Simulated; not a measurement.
Initial-state core-level shifts of the curium ion Cm2+ when its valence configuration changes from [Rn] 5f8. Calculated with a radial shooting solver on a logarithmic mesh with Libxc functionals: scalar-relativistic Kohn-Sham, r2SCAN, spin-polarised, spherical densities, finite nucleus; open shells are filled with parallel spins first (spin-orbit coupling, left out, can overturn this in heavy ions); meta-GGA in the generalised Kohn-Sham scheme; Fermi nuclear charge, rms radius 5.8153 fm. Shifts are changes of the shell-averaged eigenvalues in eV (positive: less bound); the change of the density at the nucleus, which sets a Mossbauer isomer shift, is in e/bohr^3, on a base of 9.646e+06.

| valence | 3s | 3d | 4f | 6p | density at nucleus |
|---|---|---|---|---|---|
| 5f6 6d2 | -11.281 | -11.263 | -11.251 | -5.128 | +244.0 |
| 5f7 7p1 | -8.382 | -8.379 | -8.381 | -5.529 | +123.1 |
| 5f6 6d1.5 7s0.5 | -12.245 | -12.230 | -12.209 | -6.003 | +436.6 |
| 5f7 6d1 | -5.181 | -5.172 | -5.186 | -2.457 | +106.1 |
| 5f6 7p2 | -17.932 | -17.926 | -17.877 | -11.234 | +291.1 |
| 5f6 6d1 7s1 | -13.188 | -13.177 | -13.147 | -6.855 | +628.1 |
| 5f6.5 6d0.5 7p1 | -11.491 | -11.484 | -11.474 | -6.916 | +193.1 |
| 5f6.5 6d1.5 | -8.193 | -8.180 | -8.184 | -3.804 | +173.6 |
| 5f7 7s1 | -6.912 | -6.909 | -6.910 | -4.092 | +449.3 |

Cost: 10 timed runs behind this took 0.24 to 0.27 s of wall time each (median 0.26 s), on one thread (processor not recorded).
